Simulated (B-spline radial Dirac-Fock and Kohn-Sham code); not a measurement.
X-ray scattering factor of Cm⁺

System: Cm⁺, configuration 1s2 2s2 2p6 3s2 3p6 3d10 4s2 4p6 4d10 4f14 5s2 5p6 5d10 5f7 6s2 6p6 7s2.

The computed values come from a radial B-spline solver: Dirac-Fock orbitals of the configuration average with a finite nucleus. f₀ is the Fourier transform of the spherical electron density, S the Waller-Hartree incoherent function, and s = sin θ/λ. The electron scattering factor follows from the Mott-Bethe formula f_e = 0.023934 Å⁻¹·(Z − f₀)/s².

```
s (Å⁻¹)      f₀       S  f_e (Å)
      0  95.000   0.000        –
   0.05  93.590   1.773   23.076
    0.1  90.084   5.194   14.160
   0.15  85.702   8.561   10.954
    0.2  81.109  11.708    8.910
   0.25  76.538  14.598    7.453
    0.3  72.136  17.313    6.346
   0.35  68.023  19.919    5.466
    0.4  64.261  22.386    4.748
   0.45  60.855  24.681    4.154
    0.5  57.772  26.816    3.660
    0.6  52.400  30.766    2.899
    0.7  47.839  34.432    2.352
    0.8  43.897  37.837    1.948
    0.9  40.459  40.994    1.641
      1  37.436  43.918    1.402
    1.1  34.747  46.604    1.212
    1.2  32.321  49.032    1.058
    1.4  28.064  53.138    0.830
    1.6  24.441  56.491    0.669
    1.8  21.411  59.406    0.551
      2  18.971  62.061    0.461
    2.5  15.048  67.924    0.310
      3  12.876  72.727    0.221
    3.5  11.169  76.408    0.166
      4   9.554  79.170    0.129
      5   6.946  83.046    0.085
      6   5.478  85.727    0.060
```

f₀ starts at the number of electrons, 95, and has fallen to half at s ≈ 0.71 Å⁻¹. The sum of ⟨r²⟩ over the electrons is 80.76 bohr². For an ion f_e diverges as s goes to zero, because of the net charge.
